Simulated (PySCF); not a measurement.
Predicted microwave data (PBE0-D3(BJ)/def2-SVP geometry optimisation, gas phase (PySCF)) for one isomer of C8H6N2:

- Rotational constants: A = 3243, B = 1279, C = 917.3 MHz
- Dipole components: |μa| = 2.11 D, |μb| = 1.17 D, |μc| = 0.00 D
- Inertial defect: 0.00 u·Å²
- κ: -0.69

Question: Which structure is it? (One computed conformer of each.)
A. `c1cnc2ccncc2c1`
B. `N#C[C@@]12CC=C[C@]1(C#N)C2`

Answer: A. It is c1cnc2ccncc2c1, an asymmetric top, point group Cs. The candidates at the same level (rigid rotor, commonest isotopes):

```
                    SMILES  A (MHz)  B (MHz)  C (MHz)  μa (D)  μb (D)  μc (D)  Δ (u·Å²)  point group           rotor
N#C[C@@]12CC=C[C@]1(C#N)C2     1691     1582    984.3    6.18    0.06    1.90   -104.82            –  asymmetric top
            c1cnc2ccncc2c1     3243     1279    917.3    2.11    1.17    0.00      0.00           Cs  asymmetric top
```

`N#C[C@@]12CC=C[C@]1(C#N)C2` has A 48 % too low. In the right answer the mirror of this Cs structure is the ab plane, so μc vanishes by symmetry. No structure here is proved a minimum.

Timing: of two timed runs behind this (PBE0-D3(BJ)/def2-SVP geometry optimisation; inputs of 16 atoms), the shorter took 54 s of wall time and the longer 87 s, on one thread of Arm Neoverse V2 (where recorded). Some hosts were shared, so the times are rough.
